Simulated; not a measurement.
A set of 12 reactions (ligand exchange), with CCSD(T)/CBS values in kJ/mol:

| reaction | ΔE |
| --- | --- |
| `[OH][GeH]` + H₂S → `[SH][GeH]` + H₂O | -28.5 |
| `N#C[SiH2]Cl` + H–F → `F[SiH2]Cl` + `C#N` | -105.1 |
| `CC[SiH](Cl)O[SiH3]` + H₂S → `[SiH3]O[SiH](S)Cl` + `CC` | -57.3 |
| `[NH2][W](=[O])([OH])=[S]` + H–F → `[O]=[W]([OH])([F])=[S]` + NH₃ | -38.7 |
| `CO[CH2][SbH2]` + NH₃ → `[NH2][SbH2]` + `COC` | -4.3 |
| `[BH2][GeH]1[CH2][O]1` + H–F → `[F][GeH]1[CH2][O]1` + BH₃ | -26.4 |
| `CCC[SiH2]O` + `O[Si](O)(O)O` → `O[SiH2]O[Si](O)(O)O` + `CCC` | -141.7 |
| `O=[CH][GaH2]` + `[OH][SbH2]` → `[GaH2][O][SbH2]` + `C=O` | -105.5 |
| `[F][Mg][O][SiH3]` + HCl → `[F][Mg][Cl]` + `O[SiH3]` | -40.3 |
| `F[SiH](Cl)[NH][GeH2][Cl]` + `S[SiH2]Cl` → `F[SiH](Cl)S[SiH2]Cl` + `[NH2][GeH2][Cl]` | 15.9 |
| `[SiH3]O[AsH2]` + `N=C(O)F` → `N=C(F)O[SiH3]` + `O[AsH2]` | 27.1 |
| `C[S][Cd][S]C` + H–F → `C[S][Cd][F]` + CH₃SH | 43.3 |

Program: an electronic-structure code. Geometries: PBE0-D4/def2-TZVP. ΔE: electronic, gas phase. CCSD(T)/CBS adds triple-zeta CCSD(T) − MP2 to the extrapolated MP2 energy (def2 sets, frozen cores). This one scheme is used for every species. Functionals use def2-TZVPP. B3LYP here is the variant with VWN-RPA as its local correlation; programs differ in this. def2 core potentials past Kr. For As, Cd, Ga, Ge, Mg, Sb, W outer-core shells are correlated without core-valence functions, which leaves a few kJ/mol of doubt a bond. Scalar relativity is left out up to krypton. One conformer a species, not always the lowest.

(1) Give the mean, mean absolute and largest difference (level minus CCSD(T)/CBS, kJ/mol) for: PBE-D4, PBE0-D4, B3LYP-D4, ωB97X-V, B2PLYP, PBE0, B3LYP, HF/def2-TZVPP, MP2/def2-TZVPP, CCSD/def2-TZVPP, HF/def2-QZVPP, SCS-MP2/def2-QZVPP, MP2/CBS(def2), CCSD/CBS(def2). (Best estimate.)

The largest T1 diagnostic in the set is 0.023, for `[O]=[W]([OH])([F])=[S]` (customary mark 0.02).

CCSD(T)/CBS is a level of theory with its own doubt, and the functionals carry their triple-zeta basis error, so these figures describe this set and don't rank the functionals.

Answers

(1) Computed: 
| level | mean | mean absolute | largest |
| --- | --- | --- | --- |
| PBE-D4 | 0.0 | 8.2 | 15.0 |
| PBE0-D4 | -0.6 | 5.6 | -11.0 |
| B3LYP-D4 | -3.5 | 4.5 | -11.3 |
| ωB97X-V | -4.7 | 7.3 | -22.2 |
| B2PLYP | -4.4 | 6.0 | -13.4 |
| PBE0 | -1.7 | 6.2 | -12.3 |
| B3LYP | -5.5 | 7.9 | -18.2 |
| HF/def2-TZVPP | -11.5 | 16.2 | -50.2 |
| MP2/def2-TZVPP | 0.3 | 3.5 | 10.8 |
| CCSD/def2-TZVPP | -1.0 | 4.3 | -13.1 |
| HF/def2-QZVPP | -12.4 | 17.3 | -53.3 |
| SCS-MP2/def2-QZVPP | -2.6 | 4.7 | -17.7 |
| MP2/CBS(def2) | 0.3 | 3.2 | 11.4 |
| CCSD/CBS(def2) | -1.1 | 2.0 | -6.4 |

Wall-clock times of runs on species here (2 to 15 atoms): PBE-D4/def2-TZVPP single point (43 runs), 0.2 to 9.5 s each on 2 to 4 threads, plus one NVIDIA H100 GPU for 5 of the runs; wB97X-V/def2-TZVPP single point (43 runs), 0.4 to 20 s each on 2 to 4 threads, plus one NVIDIA H100 GPU for 5 of the runs; MP2/def2-QZVPP single point (28 runs), 4.3 to 57 s each on 2 to 4 threads, plus one NVIDIA H100 GPU for 5 of the runs; PBE0-D4/def2-TZVP vibrational analysis (36 runs), 0.8 s to 5.3 min each on 2 to 4 threads, plus one NVIDIA H100 GPU for one of the runs. They ran on various AMD EPYC, Arm Neoverse and Intel Xeon processors (where recorded). Some hosts and some GPUs were shared with other jobs. The program was a development build.
